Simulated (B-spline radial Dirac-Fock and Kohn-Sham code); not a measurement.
**Binding energies of Pa**

System: the Pa atom in the configuration [Rn] 5f2 6d1 7s2; nuclear rms radius 5.6995 fm (A = 231).

Input of the calculation (task.json; shells as n, l, electrons):

```json
{"items": [{
  "Z": 91,
  "q": 0,
  "cfg": [[1, 0, 2], [2, 0, 2], [2, 1, 6], [3, 0, 2], [3, 1, 6], [3, 2, 10], [4, 0, 2], [4, 1, 6], [4, 2, 10], [4, 3, 14], [5, 0, 2], [5, 1, 6], [5, 2, 10], [5, 3, 2], [6, 0, 2], [6, 1, 6], [6, 2, 1], [7, 0, 2]],
  "A": 231,
  "rrms": 5.6995,
  "do": ["binding"],
  "screen": [6, 2]
}]}
```

Launch: `python xray_run.py task.json out`

Calculated with a radial finite-basis atomic code, using multi-electron Dirac-Fock with separately optimised hole states, Breit and Lamb-shift corrections added in first order. Correlation energy is missing from these numbers. Energies are counted from the vacuum level.

All terms are in eV, carry their sign (relaxation lowers the binding energy) and add up to the binding energy; ⟨r⟩ is the mean radius of the orbital in the initial state.

```tsv
subshell	−ε (Koopmans)	relaxation	Breit	QED	binding energy	⟨r⟩ (bohr)
1s	113411.6	-105.05	-461.89	-246.20	112598.4	0.014
2s	21279.8	-63.50	-56.88	-40.41	21119.0	0.057
2p1/2	20484.3	-69.25	-94.13	-2.91	20318.0	0.047
2p3/2	16854.6	-63.39	-50.72	-5.17	16735.4	0.057
3s	5434.2	-36.51	-11.12	-9.50	5377.1	0.149
3p1/2	5073.8	-38.09	-18.85	-0.95	5015.9	0.141
3p3/2	4231.2	-34.85	-9.41	-1.37	4185.5	0.159
3d3/2	3661.3	-38.53	-8.21	0.69	3615.2	0.137
3d5/2	3490.7	-37.46	-5.37	0.26	3448.1	0.143
4s	1419.2	-17.56	-2.47	-2.49	1396.7	0.326
4p1/2	1256.3	-17.71	-4.33	-0.18	1234.1	0.324
4p3/2	1035.1	-16.01	-1.82	-0.30	1017.0	0.359
4d3/2	773.9	-16.25	-1.29	0.22	756.6	0.357
4d5/2	732.8	-15.74	-0.61	0.11	716.5	0.367
4f5/2	388.7	-16.47	0.08	0.19	372.5	0.359
4f7/2	378.2	-16.20	0.38	0.15	362.6	0.364
5s	326.5	-7.77	-0.49	-0.58	317.6	0.687
5p1/2	261.4	-7.50	-0.86	-0.01	253.0	0.716
5p3/2	210.1	-6.71	-0.28	-0.04	203.1	0.791
5d3/2	111.5	-5.95	-0.10	0.07	105.5	0.893
5d5/2	103.7	-5.72	0.02	0.05	98.05	0.921
5f	7.61	-2.91	0.10	0.03	4.83	1.561
6s	55.79	-2.56	-0.08	-0.11	53.04	1.535
6p1/2	34.96	-2.31	-0.13	0.01	32.54	1.709
6p3/2	25.98	-1.85	-0.03	0.01	24.11	1.941
6d	5.06	-0.59	0.01	0.01	4.49	3.349
7s	5.41	-0.25	-0.01	-0.01	5.15	4.416
```

For the deepest level, K (1s), the Breit terms make up -0.410 % of the binding energy, QED -0.219 % and orbital relaxation -0.093 %.

Spin-orbit splittings: 2p 3582.6 eV, 3p 830.4 eV, 3d 167.1 eV, 4p 217.1 eV, 4d 40.03 eV, 4f 9.94 eV, 5p 49.90 eV, 5d 7.42 eV.

Going to the tabulated ground configuration of the next ion removes an electron from P4,5 (6d), computed at 4.49 eV. NIST lists 5.89 ± 0.12 eV as the ionisation energy of this species (semi-empirical), +1.40 eV from the computed value. Where a p, d or f shell is open in either ion the computed value averages over both j values and all terms, while the table refers to the lowest levels; that difference holds spin-orbit splitting (largest in heavy or highly charged ions), term energies where several electrons share open shells, and correlation, and it can reach 10 % or more.
